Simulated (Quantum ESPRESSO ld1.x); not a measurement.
The numbers below are computed, except where a source is named.
Species: the mendelevium ion Md32+. Configuration: [Xe] 4f14 5d1.

Level of theory: Dirac Kohn-Sham, relativistic LDA (MacDonald-Vosko exchange, VWN5 correlation), spin-unpolarised, spherical densities, point nucleus; open shells fill j = l - 1/2 first (ld1.x of Quantum ESPRESSO 7.5).

Energy parts (hartree):
part                     energy
total                 -35296.07
kinetic                46022.25
electron-nucleus      -91298.42
Hartree                10396.49
exchange-correlation    -416.39

Orbitals (lengths in bohr, moments of r in powers of bohr; r(max) is where P^2 peaks):
| orbital | occ. | eigenvalue (hartree) | <r> | r(max) | small-component weight |
|---|---|---|---|---|---|
| 1s1/2 | 2 | -5364.9562 | 0.01184 | 0.006788 | 1.59e-01 |
| 2s1/2 | 2 | -1068.9581 | 0.04879 | 0.04196 | 3.81e-02 |
| 2p1/2 | 2 | -1034.2858 | 0.03899 | 0.02909 | 3.82e-02 |
| 2p3/2 | 4 | -811.4925 | 0.05047 | 0.03924 | 3.10e-02 |
| 3s1/2 | 2 | -303.7304 | 0.1276 | 0.1191 | 1.33e-02 |
| 3p1/2 | 2 | -288.2027 | 0.1192 | 0.1096 | 1.32e-02 |
| 3p3/2 | 4 | -235.3857 | 0.1396 | 0.1295 | 1.11e-02 |
| 3d3/2 | 4 | -212.1781 | 0.1196 | 0.09861 | 1.10e-02 |
| 3d5/2 | 6 | -202.0431 | 0.1254 | 0.1037 | 1.05e-02 |
| 4s1/2 | 2 | -106.0962 | 0.2735 | 0.2629 | 5.07e-03 |
| 4p1/2 | 2 | -98.9371 | 0.2702 | 0.2581 | 4.96e-03 |
| 4p3/2 | 4 | -84.2622 | 0.3081 | 0.2951 | 4.14e-03 |
| 4d3/2 | 4 | -73.2933 | 0.3001 | 0.2807 | 3.94e-03 |
| 4d5/2 | 6 | -70.6605 | 0.3107 | 0.2908 | 3.75e-03 |
| 4f5/2 | 6 | -56.1910 | 0.2900 | 0.2403 | 3.43e-03 |
| 4f7/2 | 8 | -55.4354 | 0.2949 | 0.2445 | 3.36e-03 |
| 5s1/2 | 2 | -48.4274 | 0.5275 | 0.5203 | 2.02e-03 |
| 5p1/2 | 2 | -45.3002 | 0.5365 | 0.5274 | 1.93e-03 |
| 5p3/2 | 4 | -40.6746 | 0.5946 | 0.5893 | 1.68e-03 |
| 5d3/2 | 1 | -35.9414 | 0.6141 | 0.6048 | 1.55e-03 |
| 5d5/2 | 0 | -35.1191 | 0.6292 | 0.6213 | 1.50e-03 |
| 6s1/2 | 0 | -27.8219 | 0.8845 | 0.9110 | 1.04e-03 |
| 6p1/2 | 0 | -26.3180 | 0.9065 | 0.9345 | 1.00e-03 |
| 6p3/2 | 0 | -24.2779 | 0.9811 | 1.019 | 9.09e-04 |

The highest occupied level is 5d3/2 at -978.02 eV. For comparison, the ionisation energy in NIST's Atomic Spectra Database is 994 eV (theoretical). In exact Kohn-Sham theory the highest level is minus the ionisation energy, but local and semilocal functionals leave it too shallow, through self-interaction and a potential that decays too fast; potentials with the right tail come closer. Summed over all electrons, <r^2> = 6.862 bohr^2, which gives a Langevin (diamagnetic) susceptibility term of -5.44 x 10^-6 cm^3/mol.

Beside tabulated values, note that spin-unpolarised runs miss the spin-polarisation part of the exchange energy of open shells.

Time and hardware: the calculation behind this took 0.82 s on one thread of Intel Xeon at 2.6 GHz. The host was shared, so the time is rough.
